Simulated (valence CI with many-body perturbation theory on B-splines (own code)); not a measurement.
## Pa LXXXVI: one-electron terms

Computed by relativistic CI+MBPT: four valence electrons over a frozen Dirac-Fock core [He], radial functions for each j: 11 s, 11 p, 9 d, 7 f, 5 g, 2 h, 1 i, with the one-electron correlation potential Σ1 (screened to all orders), the two-electron term Σ2, the three-electron term Σ3, Breit, model QED; selected single and double excitations, second order for the rest (own B-spline code, finite nucleus).

The last digits are not significant, and no measured levels were compared; by estimate large intervals hold to a few tenths of a per cent, small ones and those within an open d or f shell to about a per cent. Among the levels kept, up to 310 cm⁻¹ of a level comes from second order outside the variational space, and about a tenth of that is noise between levels of different J, which matters for small intervals.

These are the spectroscopic orbitals of the CI (the correlating ones are not listed), shaped by the core and the other valence electrons. h is the expectation value of the core's Dirac-Fock operator, without the valence repulsion; Σ1 is computed up to l = 3 at one energy for each symmetry, that of its lowest orbital but kept below the first core excitation, so for empty shells it is not the orbital's own correlation shift; Breit and QED include the response of the core.

| Orbital | h (hartree) | Σ1 (cm⁻¹) | Breit (cm⁻¹) | QED (cm⁻¹) | ⟨r⟩ (bohr) |
| --- | --- | --- | --- | --- | --- |
| 2s1/2 | -1177.7 | -1903 | 263392 | 356098 | 0.05585 |
| 3s1/2 | -503.77 | -503 | 71393 | 101584 | 0.1333 |
| 4s1/2 | -275.76 | -200 | 27667 | 41114 | 0.2460 |
| 5s1/2 | -173.22 | -98.7 | 13661 | 20479 | 0.3934 |
| 2p1/2 | -1167.3 | -6044 | 537515 | 43046 | 0.04506 |
| 3p1/2 | -500.93 | -1440 | 138221 | 9223 | 0.1232 |
| 4p1/2 | -274.62 | -558 | 52632 | 3550 | 0.2364 |
| 5p1/2 | -172.65 | -273 | 25823 | 1737 | 0.3843 |
| 2p3/2 | -1019.9 | -2555 | 139538 | 60463 | 0.05441 |
| 3p3/2 | -457.01 | -625 | 40407 | 16091 | 0.1367 |
| 4p3/2 | -256.32 | -246 | 22281 | 6525 | 0.2544 |
| 5p3/2 | -163.4 | -122 | 11252 | 3274 | 0.4068 |
| 3d3/2 | -456.15 | -275 | 4633 | 247 | 0.1146 |
| 4d3/2 | -255.96 | -123 | 2577 | 413 | 0.2327 |
| 5d3/2 | -163.21 | -64.0 | 1200 | 273 | 0.3857 |
| 3d5/2 | -445.04 | -207 | 1422 | 4813 | 0.1189 |
| 4d5/2 | -251.23 | -91.1 | 798 | 2300 | 0.2380 |
| 5d5/2 | -160.79 | -47.4 | 371 | 1233 | 0.3920 |
| 4f5/2 | -251.15 | -19.8 | 26.3 | -533 | 0.2040 |
| 5f5/2 | -160.75 | -11.5 | 21.9 | -251 | 0.3583 |
| 4f7/2 | -248.91 | -17.7 | 8.1 | 525 | 0.2068 |
| 5f7/2 | -159.6 | -10.1 | 6.8 | 291 | 0.3615 |
| 5g7/2 | -159.59 |  | 0.1 | -179 | 0.3153 |
| 5g9/2 | -158.91 |  | 0.0 | 143 | 0.3174 |

Among the shells of the start configuration 2s2 2p2, Σ1 is largest in size for 2p1/2, where it is 0.0024 % of h.

Lowest root of each symmetry, sizes in configuration state functions:

| J | Parity | Roots | Reference | Variational | Second order | Change by selected CI (cm⁻¹) | Change by second order (cm⁻¹) |
| --- | --- | --- | --- | --- | --- | --- | --- |
| 0 | even | 11 | 38 | 21392 | 17365 | -39839 | 0 |
| 1 | even | 17 | 82 | 39999 | 69469 | -30548 | -14 |
| 2 | even | 19 | 91 | 39996 | 136663 | -31947 | -72 |
| 3 | even | 8 | 61 | 40000 | 138505 | -25537 | -54 |
| 4 | even | 3 | 28 | 34256 | 51120 | -24598 | -14 |
| 5 | even | 2 | 8 | 24093 | 68609 | -21586 | -16 |
| 0 | odd | 8 | 34 | 18037 | 15059 | -32825 | -1 |
| 1 | odd | 20 | 88 | 39996 | 86682 | -41806 | -19 |
| 2 | odd | 19 | 99 | 39999 | 110532 | -34771 | -68 |
| 3 | odd | 9 | 76 | 39999 | 128431 | -28244 | -67 |
| 4 | odd | 3 | 44 | 32011 | 75200 | -21468 | -15 |

Timing: the run behind this took 3.1 min of wall time on one thread of Arm Neoverse V2. The host was shared with other jobs.
